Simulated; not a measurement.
Values are calculated unless marked as measured or tabulated.
All-electron atom: the uranium ion U89+ in [He] 2s1.

Code: a radial shooting solver on a logarithmic mesh with Libxc functionals. Model: scalar-relativistic Kohn-Sham, BLYP, spin-unpolarised, spherical densities, finite nucleus; Fermi nuclear charge, rms radius 5.8571 fm; without spin polarisation the odd electron is poorly described.

Energy parts (hartree):
part                       energy
total                 -10847.3997
kinetic                14419.8602
electron-nucleus      -25381.4453
Hartree                  196.4235
exchange-correlation     -82.2381

Orbitals (lengths in bohr, moments of r in powers of bohr):
orbital,occ.,eigenvalue (hartree),<r>
1s,2,-4735.141,0.01360
2s,1,-1202.359,0.05520
2p,0,-1074.359,0.05069
3s,0,-514.1682,0.1319

The highest occupied level is 2s at -32718 eV. The electron density at the nucleus is 6.133e+06 e/bohr^3 (large components only). For comparison, the ionisation energy in NIST's Atomic Spectra Database is 32837 eV (theoretical). In exact Kohn-Sham theory the highest level is minus the ionisation energy; the functional's error, spin-orbit coupling or QED terms that a run lacks, the filling of open shells and the uncertainty of a tabulated value can all part the two.

Beside tabulated values, note that scalar-relativistic runs lack spin-orbit coupling.

The run behind this needed 0.07 s of wall time on one thread (processor not recorded).
